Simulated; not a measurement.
Series GeEt3X: PBE0-D4/def2-TZVP single points on relaxed structures, gas phase. Binding counts from free atoms in the multiplicity of their measured ground term, without zero-point energy. The structures are stationary points that may keep the symmetry of their start.

(1) Estimate the order by HOMO (eV), lowest first.
A. GeEt3(NHMe) (C7H19GeN) (singlet)
B. GeEt3(SiMe3) (C9H24GeSi) (singlet)
C. GeEt3(NMeEt) (C9H23GeN) (singlet)

(1) B (-6.73), A (-6.15), C (-5.68).

In full:

| species | atoms | state | geometry | HOMO (eV) | LUMO (eV) | gap (eV) | binding per atom (eV) | point group (within 0.1 Å) |
| --- | --- | --- | --- | --- | --- | --- | --- | --- |
| GeEt3(NHMe) (C7H19GeN) | 28 | singlet | r2SCAN-D4/def2-SVP | -6.15 | 0.80 | 6.96 | 3.96 | – |
| GeEt3(NMeEt) (C9H23GeN) | 34 | singlet | PBE-D4/def2-SVP | -5.68 | 0.79 | 6.48 | 4.01 | – |
| GeEt3(SiMe3) (C9H24GeSi) | 35 | singlet | PBE-D4/def2-SVP | -6.73 | 0.75 | 7.48 | 3.98 | C3 |

The gap (eV) runs from 6.48 (GeEt3(NMeEt)) to 7.48 (GeEt3(SiMe3)).

Timing: 8 of the runs behind this (inputs of 28 to 35 atoms) needed 23 to 80 s of wall time each (median 49 s), on 4 to 6 threads of various Arm Neoverse and Intel Xeon processors. The hosts were shared, and the program was a development build.
